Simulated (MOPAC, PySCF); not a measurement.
Positional isomers: naphthalene chloro+silyl. Isolated molecules, 0 K electronic values unless said otherwise. Strings in code marks are SMILES.

Quantity: electronic energy of isomers of C10H9ClSi relative to `[SiH3]c1cc2ccccc2cc1Cl`, in eV. Semi-empirical values (MOPAC) are differences of heats of formation.

Level 1: PBE-D3(BJ)/def2-TZVP // PBE0-D4/def2-SVP (PySCF)
Level 2: PBE/6-31G* // PBE0-D4/def2-SVP (PySCF)
Level 3: SVWN5/6-31G* // PBE0-D4/def2-SVP (PySCF)
Level 4: PM6 // PBE0-D4/def2-SVP (MOPAC)

| species | level 1 | level 2 | level 3 | level 4 |
|---|---|---|---|---|
| `[SiH3]c1cccc2c(Cl)cccc12` | 0.064 | 0.084 | 0.051 | 0.055 |
| `[SiH3]c1c(Cl)ccc2ccccc12` | 0.084 | 0.117 | 0.069 | 0.067 |
| `[SiH3]c1ccc2ccc(Cl)cc2c1` | 0.050 | 0.031 | 0.071 | -0.002 |
| `[SiH3]c1cc(Cl)cc2ccccc12` | 0.047 | 0.055 | 0.058 | 0.040 |
| `[SiH3]c1ccc2cc(Cl)ccc2c1` | 0.046 | 0.027 | 0.067 | -0.011 |
| `[SiH3]c1cccc2cccc(Cl)c12` | 0.181 | 0.217 | 0.139 | 0.137 |
| `[SiH3]c1cccc2ccc(Cl)cc12` | 0.049 | 0.057 | 0.058 | 0.029 |
| `[SiH3]c1cc(Cl)c2ccccc2c1` | 0.053 | 0.050 | 0.058 | 0.025 |
| `[SiH3]c1cccc2cc(Cl)ccc12` | 0.050 | 0.055 | 0.058 | 0.035 |
| `[SiH3]c1ccc2cccc(Cl)c2c1` | 0.062 | 0.060 | 0.066 | 0.018 |
| `[SiH3]c1ccc2c(Cl)cccc2c1` | 0.061 | 0.055 | 0.063 | 0.029 |
| `[SiH3]c1ccc2ccccc2c1Cl` | 0.020 | 0.038 | 0.001 | 0.030 |
